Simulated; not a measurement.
Reactions of `CC1=C(O)C1`.

Computed with an electronic-structure code on PBE0-D4/def2-TZVP structures; ΔE is electronic, products minus reactants. CCSD(T)/CBS adds triple-zeta CCSD(T) − MP2 to the extrapolated MP2 energy (def2 sets, frozen cores). This one scheme is used for every species. DFT in def2-TZVPP. For Ge outer-core shells are correlated without core-valence functions, which leaves a few kJ/mol of doubt a bond. Scalar relativity is left out up to krypton. One conformer a species, not always the lowest.

```tsv
reaction	r2SCAN-D4 (eV)	B2PLYP (eV)	PBE-D4 (eV)	ωB97M-V (eV)	CCSD(T)/CBS(def2) (eV)
`CC1=C(O)C1` + H–F → `CC1=C(F)C1` + H₂O	0.24	0.24	0.25	0.23	0.26
`CC1=C(O)C1` + H₂ → `OC1=CC1` + CH₄	-0.52	-0.57	-0.48	-0.55	-0.54
`CC1=C(O)C1` + `C[O][GeH]([OH])[Cl]` → `C[O][GeH]([Cl])[O]C` + `OC1=CC1`	0.74	0.73	0.75	0.72	0.73
`CC1=C(O)C1` → `C=C=COC`	-0.22	-0.28	-0.15	-0.21	-0.23
`CC1=C(O)C1` + `[SiH3][GeH2][SH]` → `C[S][GeH2][SiH3]` + `OC1=CC1`	0.30	0.32	0.29	0.29	0.27
`CC1=C(O)C1` → `C=C=CCO`	-0.58	-0.66	-0.49	-0.61	-0.67
```

Largest T1 diagnostic: 0.013, for `C=C=COC`.

Wall times of runs on species here: CCSD(T)/def2-TZVPP single point (13 runs), 0.1 s to 3.6 min each. They ran on 2 to 4 threads of various AMD EPYC, Arm Neoverse and Intel Xeon processors (where recorded), plus one NVIDIA H100 GPU for one of the runs. Some shared hosts and GPUs; development build.
